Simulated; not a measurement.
Values are calculated unless marked as measured or tabulated.
Correlation energies from several functionals, in hartree. Species: Cd [Kr] 4d10 5s2; Am+ [Rn] 5f7 7s1; Rn3+ [Hg] 6p3. Level of theory: non-relativistic Kohn-Sham, exchange-only PBE, spin-polarised, spherical densities, point nucleus (a radial shooting solver on a logarithmic mesh with Libxc functionals). Every spin shell is full or empty, so the densities are truly spherical. Functionals are evaluated on that one density, not self-consistently.

functional       Cd      Am+     Rn3+
PW92        -4.5483  -9.9770  -8.8234
VWN5        -4.5681  -10.017  -8.8593
PZ          -4.5465  -9.9805  -8.8302
PBE         -2.5314  -5.9471  -5.1940
PBEsol      -2.8677  -6.6361  -5.8106
PW91        -2.7345  -6.3704  -5.5758
AM05        -4.2325  -9.4365  -8.3286
OP (B88)    -2.3482  -5.0423  -4.4626
TPSS        -2.5342  -5.9429  -5.1896
revTPSS     -2.5669  -5.9880  -5.2306
SCAN        -2.5376  -6.0108  -5.2214
r2SCAN      -2.5530  -6.0223  -5.2403

Cost: 3 timed runs behind this took 0.32 to 0.47 s of wall time each, on one thread (processor not recorded).
